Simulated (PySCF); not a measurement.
The multiplicity was assumed; other spin states weren't computed. The geometry has D4d symmetry (within 0.05 Å) and had no frequency check at the DFT level, so a distortion to lower symmetry isn't ruled out.

B3LYP has the VWN-RPA correlation part, as in Gaussian. Delta-SCF ions had no search for a lower state. Excitations are Tamm–Dancoff values on a coarser integration grid. The basis has no diffuse functions, so Rydberg states are missing or too high.

# C8H8Ni with the pieces (SMILES) C1=CC=C1, start 2 (charge 0, multiplicity 1)

Computed with PySCF with B3LYP-D3(BJ)/def2-TZVP // PBE-D3(BJ)/def2-SVP.

| Property | Result |
|---|---|
| HOMO | -5.44 eV |
| dipole moment | 0.00 D |
| LUMO | -1.15 eV |
| HOMO–LUMO gap | 4.29 eV |
| S1 excitation (TDA) | 3.02 eV |
| S1 oscillator strength | 0.000 |
| vertical ionisation energy (Delta-SCF) | 7.27 eV |
| charge on the central atom (Mulliken) | 0.40 e |
| charge on the central atom (meta-Löwdin) | 0.88 e |
| total energy | -49471.19 eV |
| cost | around 40 core-minutes (rough) |

```xyz
17

Ni     0.0001     0.0000     0.0000
C      0.9596    -0.4005     1.6994
C      0.4031     0.9559     1.7009
C     -0.9533     0.3994     1.7031
C     -0.3968    -0.9570     1.7017
H      1.9688    -0.8226     1.7712
H      0.8253     1.9650     1.7743
H     -1.9623     0.8214     1.7788
H     -0.8187    -1.9661     1.7760
C      0.9542     0.3984    -1.7029
C     -0.4010     0.9578    -1.7002
C     -0.9604    -0.3973    -1.6996
C      0.3947    -0.9568    -1.7023
H      1.9641     0.8182    -1.7785
H     -0.8209     1.9679    -1.7730
H     -1.9706    -0.8171    -1.7716
H      0.8144    -1.9668    -1.7772
```
